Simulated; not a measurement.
Values are calculated unless marked as measured or tabulated.
The thorium ion Th71+, 19 electrons, occupied as [Ar] 3d1. Code: a radial shooting solver on a logarithmic mesh with Libxc functionals. Model: scalar-relativistic Kohn-Sham, BLYP, spin-polarised, spherical densities, point nucleus; open shells are filled with parallel spins first (spin-orbit coupling, left out, can overturn this in heavy ions).

Radial electron density D(r) = 4 pi r^2 rho(r):

```
   r/bohr * D(r) (the largest magnitude, 162, reaches the edge; | marks zero)
 0.001257 |        *
 0.001585 |           *
 0.001999 |               *
 0.002521 |                   *
 0.003205 |                         *
 0.004042 |                              *
 0.005097 |                                    *
 0.006428 |                                        *
 0.008106 |                                          *
  0.01022 |                                          *
  0.01289 |                                        *
  0.01639 |                                     *
  0.02067 |                                      *
  0.02607 |                                           *
  0.03287 |                                                  *
  0.04146 |                                                      *
  0.05228 |                                                *
  0.06593 |                                  *
  0.08382 |                       *
   0.1057 |                        *
   0.1333 |                          *
   0.1681 |                   *
    0.212 |        *
   0.2674 | *
   0.3372 *
   0.4286 *
   0.5406 *
```

D(r) has 3 maxima, at r = 0.00892, 0.0408, 0.129 bohr, and minima at 0.0182, 0.0915 bohr, inside which lie 1.87, 10.53 electrons.

Time and hardware: the run behind this took 0.2 s on one thread (processor not recorded).
